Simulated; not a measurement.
The gradient vanishes at this geometry of Al2H2O (point group C2v).

```xyz
5

Al     1.5392    -0.0192    -0.0364
O      3.1626    -0.0393    -0.0741
Al    -1.0550     0.0131     0.0248
H     -1.8401    -1.3719     0.0679
H     -1.8066     1.4171     0.0179
```
Charge 0, spin multiplicity 1.

**Question.** Is this stationary point a minimum or a saddle point for PBE-D3(BJ)/def2-TZVP, restricted? Give the evidence from the Hessian.

**Answer.** Minimum. Modes (cm⁻¹): 102, 107, 297, 368, 502, 729, 1031, 1872, 1898. The finite-difference Hessian keeps the D3 coordination weights fixed. Another start of this set ends 2.78 eV lower at this level ([Al][O][AlH2]; C2v).
